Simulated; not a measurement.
Problem. Neutral moscovium, [Rn] 5f14 6d10 7s2 7p3. Method: non-relativistic Kohn-Sham, r2SCAN, spin-polarised, spherical densities, point nucleus; meta-GGA in the generalised Kohn-Sham scheme; computed with a radial shooting solver on a logarithmic mesh with Libxc functionals. Every spin shell is full or empty, so the densities are truly spherical. Functionals are evaluated on that one density, not self-consistently. Rank these orbital-free kinetic functionals by their error against the exact value of the orbitals, and give that value: Thomas-Fermi, von Weizsacker, TF + vW, TF + vW/9, TF + vW/5, LC94, APBEK, revAPBEK, Perdew 92, Thakkar, Pearson, LKT, PG1, DePristo-Kress, Ernzerhof.

Solution. Exact: 43583.2 hartree. From best to worst, with 100 (|E| - |E exact|)/|E exact| (equal figures are ties): LC94 +0.04, APBEK +0.05, revAPBEK +0.16, DePristo-Kress -0.20, Ernzerhof -0.45, Perdew 92 -0.61, TF + vW/9 -0.62, Pearson -0.73, Thakkar -0.87, TF + vW/5 +2.17, Thomas-Fermi -4.10, PG1 +10.80, LKT +13.90, TF + vW +27.23, von Weizsacker -68.67.

Cost: the calculation behind this took 0.51 s of wall time on one thread (processor not recorded).
